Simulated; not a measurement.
The iridium ion Ir4+, configuration [Xe] 4f14 5d5.

Calculated with a radial shooting solver on a logarithmic mesh with Libxc functionals: Dirac Kohn-Sham, PBE, spin-unpolarised, spherical densities, point nucleus; open shells fill j = l - 1/2 first.

Energy parts (hartree):
part                       energy
total                 -17854.4160
kinetic                20354.5024
electron-nucleus      -44694.4013
Hartree                 6832.9458
exchange-correlation    -347.4628

Orbitals (lengths in bohr, moments of r in powers of bohr; <r^-3> diverges for s and p1/2; r(max) is where P^2 peaks):
orbital  occ.  eigenvalue (hartree)      <r^2>   r(max)  <r^-3>  small-component weight
1s1/2       2             -2795.455  0.0004193  0.01081       -                8.51e-02
2s1/2       2             -490.0648   0.006358  0.06249       -                1.94e-02
2p1/2       2             -469.4535   0.004517  0.04620       -                1.95e-02
2p3/2       4             -409.6324   0.005710  0.05336   18750                1.74e-02
3s1/2       2             -115.9305    0.04137   0.1759       -                6.44e-03
3p1/2       2             -106.7112    0.03783   0.1644       -                6.39e-03
3p3/2       4             -93.61221    0.04431   0.1790    4312                5.79e-03
3d3/2       4             -78.24764    0.03413   0.1397   750.2                5.68e-03
3d5/2       6             -75.41747    0.03590   0.1437   628.7                5.52e-03
4s1/2       2             -26.08326     0.2023   0.3977       -                2.16e-03
4p1/2       2             -22.19515     0.2073   0.3965       -                2.07e-03
4p3/2       4             -19.09701     0.2411   0.4268    1022                1.84e-03
4d3/2       4             -12.73136     0.2578   0.4211   158.0                1.64e-03
4d5/2       6             -12.15630     0.2700   0.4305   129.5                1.58e-03
5s1/2       2              -5.29177      1.062   0.8905       -                5.25e-04
5p1/2       2              -4.06158      1.251   0.9448       -                4.47e-04
4f5/2       6              -4.06017     0.3441   0.3927   25.77                1.20e-03
4f7/2       8              -3.94533     0.3542   0.3974   24.52                1.17e-03
5p3/2       4              -3.54889      1.475    1.024   167.1                3.85e-04
5d3/2       4              -1.87708      2.458    1.234   16.29                2.33e-04
5d5/2       1              -1.81904      2.587    1.266   13.17                2.22e-04
6s1/2       0              -1.54396      5.747    2.093       -                1.12e-04
6p1/2       0              -1.23728      7.372    2.367       -                8.95e-05
6p3/2       0              -1.15157      8.374    2.545   28.78                8.09e-05
5f5/2       0              -0.65965      11.32    2.744  0.4757                4.58e-05
5f7/2       0              -0.65770      11.43    2.760  0.4642                4.56e-05

The highest occupied level is 5d5/2 at -49.499 eV. For comparison, the ionisation energy in NIST's Atomic Spectra Database is 57 eV (theoretical). In exact Kohn-Sham theory the highest level is minus the ionisation energy, but local and semilocal functionals leave it too shallow, through self-interaction and a potential that decays too fast; potentials with the right tail come closer.

Beside tabulated values, note that spin-unpolarised runs miss the spin-polarisation part of the exchange energy of open shells.

Run time: the run behind this took 0.27 s (wall time) on one thread (processor not recorded).
